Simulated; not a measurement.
Reaction (cleavage of the B–In bond): `[BH2][InH][F]` + `OC[AsH2]` → `B[AsH]CO` + `[F][InH2]`

Computed with an electronic-structure code on PBE0-D4/def2-TZVP structures; ΔE is electronic, products minus reactants. CBS: MP2 limit from def2 TZ/QZ plus the TZ coupled-cluster correction, frozen cores. DFT in def2-TZVPP. B3LYP here is the variant with VWN-RPA as its local correlation; programs differ in this. def2 core potentials past Kr. For As, In outer-core shells are correlated without core-valence functions, which leaves a few kJ/mol of doubt a bond. Scalar relativity is left out up to krypton. Each species was taken in one conformer, which may not be the lowest.

```json
{"level": "r2SCANh-D4", "ΔE (eV)": "-0.39"}
{"level": "ωB97X-V", "ΔE (eV)": "-0.36"}
{"level": "ωB97M-V", "ΔE (eV)": "-0.35"}
{"level": "r2SCAN", "ΔE (eV)": "-0.38"}
{"level": "B3LYP", "ΔE (eV)": "-0.29"}
{"level": "r2SCANh", "ΔE (eV)": "-0.38"}
{"level": "CCSD/def2-SVP", "ΔE (eV)": "-0.35"}
{"level": "MP2/def2-QZVPP", "ΔE (eV)": "-0.38"}
```

Problem. What does CCSD(T)/CBS give? (Best estimate.)

Solution. The program gave: -0.35 eV. The listed levels differ from it by -0.04, -0.01, 0.00, -0.03, 0.06, -0.03, 0.00, -0.03 eV.

Largest T1 diagnostic among the species: 0.016.

The D4 term adds −0.04 eV with B3LYP and −0.02 eV with PBE0; it sums over pairs of atoms, weighted by their polarisabilities, and B3LYP, whose exchange is more repulsive, gets the larger term. From BLYP to BHLYP (50 % exact exchange), in def2-TZVPP and without D4, ΔE moves by −0.06 eV. Leaving LDA and LC-ωPBE aside and taking each functional with its dispersion term where it has one, the values, not all of them listed here, spread over 0.13 eV, from B97M-V to BLYP-D4. LDA lies −0.10 eV from PBE without D4.

CCSD(T)/CBS has its own doubt, a few kJ/mol and more with outer-core shells, so smaller differences from it don't rank the levels.

Wall-clock times of runs on species here (4 to 10 atoms): BLYP-D4/def2-TZVPP single point (4 runs), 0.85 to 2.2 s each; CCSD(T)/def2-SVP single point (4 runs), 0.7 to 5.5 s each; MP2/def2-QZVPP single point (3 runs), 17 to 21 s each; PBE0-D4/def2-TZVP vibrational analysis (4 runs), 18 s to 1.9 min each. They ran on 2 to 4 threads of Arm Neoverse V1 or Intel Xeon Platinum 8375C (where recorded). Some hosts were shared, and the program was a development build.
